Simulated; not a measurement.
`C[SiH]1N=C1N` and `NC1=N[SiH]1S` differ in one atom or group.

PBE0-D4/def2-TZVP geometries, multiplicity 1. Each molecule was computed in one conformer, which needn't be the lowest.

```csv
property,`C[SiH]1N=C1N`
size of the dipole moment (PBE/def2-TZVPP) / D,2.72
HOMO–LUMO gap (PBE0/def2-TZVPP) / eV,6.58
HOMO–LUMO gap (ωB97M-V/def2-TZVPP) / eV,10.52
HOMO energy (PBE0/def2-TZVPP) / eV,-6.26
HOMO energy (B3LYP/def2-TZVPP) / eV,-6.06
LUMO energy (ωB97M-V/def2-TZVPP) / eV,2.01
```

Task: Give the same properties after the change, and the shifts. (Estimate.)

Result: The calculation gave: 
```tsv
property	`NC1=N[SiH]1S`	shift
size of the dipole moment (PBE/def2-TZVPP) / D	3.14	0.42
HOMO–LUMO gap (PBE0/def2-TZVPP) / eV	6.51	-0.07
HOMO–LUMO gap (ωB97M-V/def2-TZVPP) / eV	10.46	-0.06
HOMO energy (PBE0/def2-TZVPP) / eV	-6.42	-0.16
HOMO energy (B3LYP/def2-TZVPP) / eV	-6.21	-0.15
LUMO energy (ωB97M-V/def2-TZVPP) / eV	1.84	-0.17
```

With PBE0 the HOMO falls by 0.16 eV and the LUMO falls by 0.23 eV, so the gap narrows by about 0.07 eV. PBE moves the HOMO by -0.15 eV and ωB97M-V by -0.13 eV. Dipoles are sizes alone; their direction can turn.

B3LYP here is the variant with VWN-RPA as its local correlation; programs differ in this.

Positive LUMOs are unbound, so they and the gaps depend on the basis.

Wall-clock times of runs on species here (9 to 11 atoms): PBE0-D4/def2-TZVPP single point (2 runs), 2.7 s each; wB97M-V/def2-TZVPP single point (2 runs), 10 s each; PBE0-D4/def2-TZVP relaxation (2 runs), 23 to 30 s each. They ran on 4 threads of Arm Neoverse V1. The hosts were shared with other jobs. The program was a development build.
